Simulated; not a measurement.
Computed order of ionisation of tellurium. At each step one electron was removed from each of the four highest sub-shells of the ion before, moves of one valence electron (up to charge 6) and the configuration listed by NIST were tried, and the lowest configuration was kept. All-electron calculation, scalar-relativistic Kohn-Sham, r2SCAN, spin-polarised, spherical densities, finite nucleus; meta-GGA in the generalised Kohn-Sham scheme; Fermi nuclear charge, rms radius of each element as measured or else 0.836 A^(1/3) + 0.57 fm. Program: a radial shooting solver on a logarithmic mesh with Libxc functionals. Open shells are filled with parallel spins first.

species	lowest configuration found	NIST configuration	margin to the next tried (eV)	IE (eV)	NIST IE (eV)	kind
Te	[Kr] 4d10 5s2 5p4	same	9.306	8.402	9.010	exp.
Te+	[Kr] 4d10 5s2 5p3	same	9.976	19.152	18.6	exp.
Te2+	[Kr] 4d10 5s2 5p2	same	6.830	27.800	27.84	exp.
Te3+	[Kr] 4d10 5s2 5p1	same	8.252	36.657	37.416	exp.
Te4+	[Kr] 4d10 5s2	same	10.169	58.168	59	exp.
Te5+	[Kr] 4d10 5s1	same	12.876	70.772	69	theory
Te6+	[Kr] 4d10	same	38.896	125.03	124.2	exp.
Te7+	[Kr] 4d9	same	76.546	146.61	143	theory
Te8+	[Kr] 4d8	same	77.542	168.87	167	theory
Te9+	[Kr] 4d7	same	78.525	191.72	191	theory
Te10+	[Kr] 4d6	same	79.508	215.05	215	theory
Te11+	[Kr] 4d5	same	80.549	248.70	245	theory
Te12+	[Kr] 4d4	same	71.706	274.36	272	theory
Te13+	[Kr] 4d3	same	74.034	300.56	299	theory

Reference values: NIST Atomic Spectra Database (exp. = measured, semi-emp. = semi-empirical, theory = theoretical value adopted there). Open shells are spherical and high-spin; term and fine-structure splittings are not resolved. Spin-orbit splitting is averaged out at the scalar-relativistic level.

Run times: 15 timed runs behind this needed 0.21 to 5.5 s of wall time each (median 0.22 s), on one thread (processor not recorded).
